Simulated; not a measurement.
A nudged elastic band was laid between two geometries of BCl2F + H2 (6 atoms, charge 0, multiplicity 1).

All numbers below come from RKS B3LYP-D4/def2-SVP.

| Quantity | Value |
| --- | --- |
| movable images | 5 |
| climbing image | yes |
| spring | 5.0 eV/Å² |
| optimiser | quadratic models (default) |
| start path | through a guess of the saddle point |
| force threshold | 0.05 eV/Å |
| iteration limit | 60 |
| end points | relaxed |

Image 0:

```xyz
6
Properties=species:S:1:pos:R:3
B -0.035 0.503 0.129
Cl 0.007 1.034 1.797
F 1.086 0.146 -0.456
Cl -1.527 0.449 -0.784
H -0.242 -2.475 0.520
H -0.118 -2.306 1.250
```

Image 6:

```xyz
6
Properties=species:S:1:pos:R:3
B -0.098 -0.378 -0.616
Cl -0.047 -0.095 2.543
F 1.079 0.195 -0.740
Cl -1.542 0.561 -0.953
H -0.174 -1.546 -0.349
H -0.046 -1.385 2.572
```

Question: Which bonds break or form, and what moves?

Answer: Bonds broken: B1–Cl2, H5–H6. Bonds formed: B1–H5, Cl2–H6. BCl2F + H2 becomes BClFH + ClH.

Question: What energy profile does the band end with?

Answer: The forces met the threshold. The highest image is number 3 of 0 to 6, 1.63 eV above the first end and 1.03 eV above the last; the last end lies 0.60 eV above the first. A vibrational analysis at the climbing image gives one clearly imaginary mode, 946i cm⁻¹: a first-order saddle point. The orbitals stay closed-shell, which can raise the energy where a bond breaks towards radicals; this wasn't checked here.

| image | path coordinate (Å) | energy (eV) | B1–Cl2 (Å) | H5–H6 (Å) | B1–H5 (Å) |
| --- | --- | --- | --- | --- | --- |
| 0 | 0.00 | 0.00 | 1.75 | 0.76 | 3.01 |
| 1 | 0.67 | 0.08 | 1.76 | 0.76 | 2.48 |
| 2 | 1.34 | 0.59 | 1.81 | 0.77 | 1.85 |
| 3 | 2.02 | 1.63 | 2.12 | 1.05 | 1.32 |
| 4 | 2.64 | 0.86 | 2.68 | 1.60 | 1.21 |
| 5 | 3.27 | 0.63 | 3.09 | 2.21 | 1.20 |
| 6 | 3.90 | 0.60 | 3.17 | 2.93 | 1.20 |

Question: What is the geometry of the highest image?

Answer: 
```xyz
6
Properties=species:S:1:pos:R:3:forces:R:3
B -0.075 -0.311 0.027 0.00 0.00 0.00
Cl -0.054 0.175 2.092 0.00 0.00 0.00
F 1.110 0.009 -0.473 0.00 0.00 0.00
Cl -1.574 0.227 -0.742 0.00 0.00 0.00
H -0.142 -1.602 0.303 0.00 0.00 0.00
H -0.093 -1.146 1.249 0.00 0.00 0.00
```

Question: What are the harmonic wavenumbers there?

Answer: 946i, 193, 278, 394, 689, 734, 827, 1075, 1293, 1366, 1662, 2154 cm⁻¹.

Run time: 6.6 min on 1 thread of Arm Neoverse V2, with other jobs on the host, peak memory 0.15 GiB.
